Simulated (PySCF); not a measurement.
**How methods differ on the ionisation energy of Rn+**

Rn+ [Xe] 4f14 5d10 6s2 6p5 (2P) → Rn(2+) [Xe] 4f14 5d10 6s2 6p4 (3P), as a difference of total energies. Calculation: PySCF 2.14, in x2c-TZVPPall with one added diffuse shell each of s, p, d, f type (12s8p7d4f, 99 functions); scalar relativity by spin-free X2C-1e. Correlated levels: valence: [Xe] 4f14 5d10 frozen. The calculations carry no spin-orbit coupling.

Question: Order these methods by the ionisation energy they give, lowest first.
A. SCS-MP2 (valence)
B. CCSD (valence)
C. UHF
D. CCSD(T) (valence)

Answer: C (18.853 eV), A (19.530 eV), B (19.564 eV), D (19.593 eV).

Spin-orbit coupling is strong in these open shells (close to jj coupling). The scalar numbers leave it out and a first-order estimate fails, so it can dominate the gap to the real levels.

Errors of the correlated levels include the incompleteness of this basis and the frozen core.

For comparison: 18.99 ± 0.06 eV (theoretical estimate listed by NIST; NIST Atomic Spectra Database, ionization energies).
